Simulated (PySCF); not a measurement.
**Correlation energy of Ra⁷²⁺ (radium, charge +72)**

[Ne] 3s2 3p4, high-spin 3P determinant. Calculation: PySCF 2.14, in an uncontracted even-tempered set (16 s from 23 bohr⁻², ratio 2.5; 10 p from 30 bohr⁻², ratio 2.5; 4 d from 120 bohr⁻², ratio 2.7; 4 f from 180 bohr⁻², ratio 2.7); the non-relativistic Hamiltonian (point nucleus). Frozen: 1s2; 14 electrons correlated; the 17 highest virtual orbitals of each spin left out.

```json
{"level": "CCSD", "correlation energy (mhartree)": "-575.83"}
{"level": "(T)", "correlation energy (mhartree)": "-0.60"}
{"level": "CCSD(T)", "correlation energy (mhartree)": "-576.43"}
```

Diagnostics: T1 = 0.00032, D1 = 0.0015, largest double amplitude 0.015.

Question: Is a single reference adequate?

Answer: Yes, within this model without spin-orbit coupling: T1 lies below 0.03 and no double amplitude reaches 0.07.

At this charge a non-relativistic calculation is a model, useful for the Z dependence of the correlation energy.

Spin-orbit coupling is strong in this species, so the high-spin LS determinant is a model state.
